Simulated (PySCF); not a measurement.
**`CC(=O)n1nncc1F`: 4 charge schemes on one density**

Compound: C4H4FN3O.
Z-matrix (Å and degrees, GFN2-xTB geometry), rows numbered from 1:
```
C 
C   1  1.4906
O   2  1.1936  1  127.59
N   2  1.4240  1  112.00  3  -179.99
N   4  1.3503  2  122.81  1    -0.08
N   5  1.2625  4  109.53  2   179.98
C   6  1.3539  5  110.34  4    -0.01
C   7  1.3690  6  106.88  5     0.03
F   8  1.3142  4  122.73  2     0.06
H   1  1.0877  2  109.60  3   121.22
H   1  1.0859  2  109.51  3    -0.02
H   1  1.0877  2  109.61  3  -121.30
H   7  1.0685  6  122.62  5   179.90
```

Density: PBE0/pcSseg-1 (PySCF); schemes: Mulliken, IAO, Hirshfeld and ESP-fitted. One conformer (not necessarily the lowest) at the GFN2-xTB geometry, without solvent, vibrations or thermal averaging.

Q: Atoms with like bonding are taken together and averaged. Do the Mulliken, IAO, Hirshfeld and ESP-fitted schemes agree on where the charge is lowest?

A: The schemes don't all agree: Mulliken N4 (-0.485); IAO C1 (-0.481); Hirshfeld O3 (-0.226); ESP-fitted C1 (-0.463).

Q: At which atom do the 4 schemes differ most?

A: At N4: from -0.485 (Mulliken) to +0.392 e (ESP-fitted), 0.877 e apart.

Q: What partial charge does each atom carry?

A: In e; atoms taken as equivalent share a row and are averaged (×n: the atom named and its like, n in all):

```
       atom                          environment  Mulliken     IAO  Hirshfeld  ESP-fitted
         C1     methyl carbon next to a carbonyl    -0.238  -0.481     -0.120      -0.463
         C2                amide carbonyl carbon    +0.410  +0.468     +0.211      +0.491
         O3                         amide oxygen    -0.335  -0.391     -0.226      -0.441
         N4                pyrrole-type nitrogen    -0.485  -0.054     +0.015      +0.392
         N5               pyridine-type nitrogen    -0.045  -0.110     -0.056      -0.256
         N6               pyridine-type nitrogen    -0.218  -0.149     -0.116      -0.290
         C7  aromatic CH next to a ring nitrogen    +0.025  -0.159     -0.052      +0.078
         C8                  aromatic C–F carbon    +0.498  +0.346     +0.129      -0.006
         F9                        aryl fluorine    -0.212  -0.208     -0.043      -0.086
H10/H11/H12                      methyl hydrogen    +0.159  +0.183     +0.061      +0.148
        H13                    aromatic hydrogen    +0.124  +0.188     +0.073      +0.139
```

Mean size of the charges over all atoms: IAO 0.239 e, ESP-fitted 0.237 e, Mulliken 0.236 e, Hirshfeld 0.094 e. Each set sums to the total charge, 0, to within 0.001 e. The IAO scheme counts the electrons in orthogonalised intrinsic atomic orbitals, a minimal basis polarised so that it spans the occupied orbitals exactly.

Some averages cover members that differ in this geometry: H10/H11/H12, ESP-fitted +0.137 to +0.169 e.

Q: How many electrons does the Hirshfeld scheme count on N6?

A: Z − q = 7 − (-0.116) = 7.116.

Q: How closely do the schemes follow one another over all atoms?

A: Correlation coefficient and root-mean-square difference: IAO with Hirshfeld 0.95, 0.170 e; Hirshfeld with ESP-fitted 0.84, 0.200 e; Mulliken with IAO 0.84, 0.158 e; Mulliken with Hirshfeld 0.79, 0.202 e; IAO with ESP-fitted 0.78, 0.185 e; Mulliken with ESP-fitted 0.44, 0.299 e.

Q: Sum the charges by element, for elements with more than one atom.

A: 
```json
{"element": "C", "atoms": "4", "Mulliken": "+0.695", "IAO": "+0.175", "Hirshfeld": "+0.168", "ESP-fitted": "+0.100"}
{"element": "N", "atoms": "3", "Mulliken": "-0.748", "IAO": "-0.313", "Hirshfeld": "-0.156", "ESP-fitted": "-0.155"}
{"element": "H", "atoms": "4", "Mulliken": "+0.601", "IAO": "+0.738", "Hirshfeld": "+0.257", "ESP-fitted": "+0.582"}
```

The run behind these numbers computed NMR shieldings as well. Time: 22 s wall (grids of density and orbitals included); peak memory 0.76 GiB. Hardware: one thread, Arm Neoverse V2 (aarch64), no GPU, shared host.
